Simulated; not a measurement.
Isolated molecules relaxed with PBE0-D4/def2-TZVP; ΔE leaves out vibrations. CCSD(T)/CBS adds triple-zeta CCSD(T) − MP2 to the extrapolated MP2 energy (def2 sets, frozen cores). Functionals use def2-TZVPP. B3LYP here is the variant with VWN-RPA as its local correlation; programs differ in this. Elements past krypton have def2 core potentials. For Br, In outer-core shells are correlated without core-valence functions, which leaves a few kJ/mol of doubt a bond. Scalar relativity is left out up to krypton. One conformer a species, not always the lowest. Close contacts that the SMILES don't draw, and that count in the energies: Br···In 3.07 Å in `[CH3][InH][CH2]Br`.

Consider the redistribution: `CC[O][InH][CH3]` + `B[SiH2]CBr` → `[CH3][InH][CH2]Br` + `B[SiH2]OCC`.

| level | ΔE (kcal/mol) | difference from CCSD(T)/CBS |
| --- | --- | --- |
| PBE-D4 | -6.0 | 2.7 |
| r2SCAN-D4 | -7.9 | 0.8 |
| PBE0-D4 | -8.0 | 0.7 |
| B3LYP-D4 | -8.0 | 0.7 |
| ωB97X-V | -8.3 | 0.4 |
| ωB97M-V | -9.2 | -0.5 |
| B2PLYP | -8.6 | 0.1 |
| PBE | -6.4 | 2.3 |
| r2SCAN | -8.0 | 0.7 |
| PBE0 | -8.3 | 0.4 |
| B3LYP | -8.6 | 0.1 |
| HF/def2-TZVPP | -12.2 | -3.5 |
| MP2/def2-TZVPP | -9.3 | -0.6 |
| SCS-MP2/def2-TZVPP | -9.4 | -0.7 |
| CCSD/def2-TZVPP | -9.5 | -0.8 |
| CCSD(T)/def2-TZVPP | -8.9 | -0.2 |
| HF/def2-QZVPP | -12.2 | -3.5 |
| MP2/def2-QZVPP | -9.2 | -0.5 |
| SCS-MP2/def2-QZVPP | -9.2 | -0.5 |
| HF/CBS(def2) | -12.2 | -3.5 |
| MP2/CBS(def2) | -9.1 | -0.4 |
| CCSD/CBS(def2) | -9.3 | -0.6 |
| CCSD(T)/CBS | -8.7 | 0 |

Largest T1 diagnostic among the species: 0.015.

From PBE to PBE0 (25 % exact exchange), in def2-TZVPP and without D4, ΔE moves by −1.9 kcal/mol. In def2-TZVPP, CCSD(T) changes the Hartree–Fock value by +3.3 kcal/mol (the triples alone add +0.6 kcal/mol) and MP2 changes it by +2.9 kcal/mol.

CCSD(T)/CBS has its own doubt, a few kJ/mol and more with outer-core shells, so smaller differences from it don't rank the levels.

Wall times of runs on species here (10 to 14 atoms): PBE-D4/def2-TZVPP single point (4 runs), 1.9 to 3.4 s each on 2 to 4 threads, plus one NVIDIA H100 GPU for one of the runs; CCSD(T)/def2-TZVPP single point (4 runs), 4.5 s to 5.1 min each on 2 to 4 threads, plus one NVIDIA H100 GPU for one of the runs. They ran on AMD EPYC 7R13 or Arm Neoverse V2 (where recorded). Some hosts and some GPUs were shared, and the program was a development build.
